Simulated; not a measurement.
Coupled-cluster run, `OC[AsH]O`.

```yaml
crystal:
  periodic: [false, false, false]
  atoms:
    - {symbol: O, position_ang: [-0.588982, 0.245665, -1.394101]}
    - {symbol: C, position_ang: [0.652641, 0.368888, -0.767089]}
    - {symbol: As, position_ang: [0.701446, -0.591738, 0.964797]}
    - {symbol: O, position_ang: [-1.018742, -0.141558, 1.337729]}
    - {symbol: H, position_ang: [-1.262317, 0.343299, -0.707583]}
    - {symbol: H, position_ang: [0.911918, 1.416737, -0.561335]}
    - {symbol: H, position_ang: [1.421944, -0.049785, -1.420632]}
    - {symbol: H, position_ang: [0.321683, -1.930678, 0.338250]}
    - {symbol: H, position_ang: [-1.051091, 0.292872, 2.192864]}
basis:
  gaussian: {orbitals: def2-TZVPP}
correlation: {method: ccsd_t}
output: {orbitals: {seedname: orbitals}}
```

```sh
$ dft run in.yaml --threads 4 --pin off --events-out ev --progress --plain
```

Output of the program, abridged:

```
Functional definition: HF
1307 factors; integrals over basis functions are off by at most 1.1e-3 eV
mean field evaluation 1: about -65977.3045 eV, gradient 4.4e1 eV
mean field evaluation 2: about -65977.5420 eV, gradient 4.5e1 eV
mean field evaluation 4: about -65981.4183 eV, gradient 4.0e0 eV
mean field evaluation 8: about -65981.4789 eV, gradient 3.3e-1 eV
mean field -65981.47938926 eV, -2424.7746437022 hartree, gradient 2.9e-6 eV, S^2 0.000000; 0 other end points of the search recorded, 0 dependent functions left out
12 core orbitals not correlated: weight in the atoms' cores, before any rotation towards them, 1.000 or more for the frozen orbitals, at most 0.000 for the correlated occupied ones
reference -65981.47938926 eV, -2424.7746437022 hartree; 18, 18 occupied and 181, 181 virtual orbitals, 1307 factors
second order -25.35180134 eV of doubles, -0.00000000 eV of singles
cycle   1  -25.11600205 eV  change    2.4e-1 eV  update   1.1e-1
cycle   2  -25.75031715 eV  change   -6.3e-1 eV  update   3.3e-2
cycle   3  -25.88617055 eV  change   -1.4e-1 eV  update   1.7e-2
cycle   4  -25.87027056 eV  change    1.6e-2 eV  update   4.4e-3
cycle   5  -25.86886222 eV  change    1.4e-3 eV  update   2.2e-3
cycle   6  -25.87012503 eV  change   -1.3e-3 eV  update   7.0e-4
cycle   7  -25.86979951 eV  change    3.3e-4 eV  update   3.4e-4
cycle   8  -25.86960012 eV  change    2.0e-4 eV  update   1.1e-4
cycle   9  -25.86964763 eV  change   -4.8e-5 eV  update   5.6e-5
cycle  10  -25.86965337 eV  change   -5.7e-6 eV  update   2.0e-5
perturbative correction -0.98137905 eV, -0.0360650149 hartree
Total energy: -66008.33042168 eV, -2425.7614009432 hartree
```

It took 27 s on 4 threads of a server CPU on a shared host, with 3.5 GiB of host memory at the peak.

The correlation energy is -26.851 eV, 3.7 % of it from (T); the T1 diagnostic reads 0.0120.

Hardware for the timed run behind this: 4 threads of Intel Xeon 6975P-C. The machine was shared with other jobs. The program was a development build.
